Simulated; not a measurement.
Isolated molecules relaxed with PBE0-D4/def2-TZVP; ΔE leaves out vibrations. CCSD(T)/CBS adds triple-zeta CCSD(T) − MP2 to the extrapolated MP2 energy (def2 sets, frozen cores). This one scheme is used for every species. DFT in def2-TZVPP. B3LYP here is the variant with VWN-RPA as its local correlation; programs differ in this. HSE06 is defined as in plane-wave codes. One conformer a species, not always the lowest.

Reaction (hydrogenolysis of a C–Si bond): `BC[SiH](O)F` + H₂ → `BC` + `O[SiH2]F`

| level | ΔE (kJ/mol) | difference from CCSD(T)/CBS |
| --- | --- | --- |
| LDA (SPW92) | 13.1 | 8.0 |
| PBE-D4 | 10.3 | 5.2 |
| revPBE-D4 | 14.7 | 9.6 |
| BLYP-D4 | 6.3 | 1.2 |
| r2SCAN-D4 | 10.1 | 5.0 |
| B97M-V | 3.1 | -2.0 |
| PBE0-D4 | 6.4 | 1.3 |
| r2SCANh-D4 | 8.8 | 3.7 |
| r2SCAN0-D4 | 6.8 | 1.7 |
| HSE06-D4 | 6.2 | 1.1 |
| BHLYP-D4 | -2.2 | -7.3 |
| CAM-B3LYP-D4 | -0.8 | -5.9 |
| ωB97X-V | 2.3 | -2.8 |
| ωB97M-V | 6.3 | 1.2 |
| B2PLYP | -3.4 | -8.5 |
| PBE-QIDH | 3.1 | -2.0 |
| PBE | 2.7 | -2.4 |
| revPBE | -2.2 | -7.3 |
| r2SCAN | 8.1 | 3.0 |
| PBE0 | -0.3 | -5.4 |
| B3LYP | -9.5 | -14.6 |
| r2SCANh | 6.6 | 1.5 |
| r2SCAN0 | 4.3 | -0.8 |
| BHLYP | -12.4 | -17.5 |
| CAM-B3LYP | -7.8 | -12.9 |
| LC-ωPBE | -0.4 | -5.5 |
| HF/def2-SVP | -28.7 | -33.8 |
| MP2/def2-SVP | -0.3 | -5.4 |
| CCSD/def2-SVP | -9.8 | -14.9 |
| CCSD(T)/def2-SVP | -5.6 | -10.7 |
| HF/def2-TZVPP | -25.5 | -30.6 |
| MP2/def2-TZVPP | 8.0 | 2.9 |
| SCS-MP2/def2-TZVPP | -0.4 | -5.5 |
| CCSD(T)/def2-TZVPP | 3.2 | -1.9 |
| HF/def2-QZVPP | -25.7 | -30.8 |
| MP2/def2-QZVPP | 9.0 | 3.9 |
| SCS-MP2/def2-QZVPP | 0.6 | -4.5 |
| HF/CBS(def2) | -25.7 | -30.8 |
| MP2/CBS(def2) | 9.9 | 4.8 |
| CCSD/CBS(def2) | -0.4 | -5.5 |
| CCSD(T)/CBS | 5.1 | 0 |

Largest T1 diagnostic among the species: 0.012.

In def2-TZVPP, CCSD(T) changes the Hartree–Fock value by +28.7 kJ/mol (the triples alone add +5.5 kJ/mol) and MP2 changes it by +33.5 kJ/mol. Leaving LDA and LC-ωPBE aside and taking each functional with its dispersion term where it has one, the values spread over 18.1 kJ/mol, from B2PLYP to revPBE-D4. LDA lies +10.4 kJ/mol from PBE without D4.

CCSD(T)/CBS has its own doubt, a few kJ/mol and more with outer-core shells, so smaller differences from it don't rank the levels.

Wall-clock times of runs on species here (2 to 11 atoms): CCSD(T)/def2-SVP single point (4 runs), 0.1 to 4.7 s each; BHLYP-D4/def2-TZVPP single point (4 runs), 0.1 to 2.9 s each; LC-wPBE/def2-TZVPP single point (2 runs), 1.5 to 2.5 s each; r2SCANh-D4/def2-TZVPP single point (4 runs), 0.2 to 4.4 s each; wB97M-V/def2-TZVPP single point (4 runs), 0.15 to 11 s each; PBE0-D4/def2-TZVP vibrational analysis (4 runs), 0.15 s to 2.2 min each. They ran on 2 to 4 threads of Arm Neoverse V1 (where recorded). Some hosts were shared, and the program was a development build.
